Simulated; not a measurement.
The gradient vanishes at this geometry of [BH3]+.

```xyz
4

B     -0.2740     0.0000     0.0000
H     -0.4199     0.0000     1.1954
H     -0.4199     0.0000    -1.1954
H      1.1138     0.0000     0.0000
```
Charge +1, spin multiplicity 2.

A frequency calculation with PBE/def2-TZVP, unrestricted as run follows. What does it show?

First-order saddle, 570i cm⁻¹. Harmonic wavenumbers (cm⁻¹): 570i, 848, 912, 1366, 2452, 2650. The lowest imaginary mode moves mainly H4, H2, H3. Stepping along it and relaxing lowers the energy by 13.35 kJ/mol: B1–H4 shortens and B1–H2 lengthens until the two are equal, and the centre is planar with angles of 69°, 146° and 146° (that point against this one: B–H 1.18/1.28 against 1.20/1.39 Å; sorted bond angles differing by up to 49°), and the point group is then C2v (minimum). At the final point <S²> = 0.75.
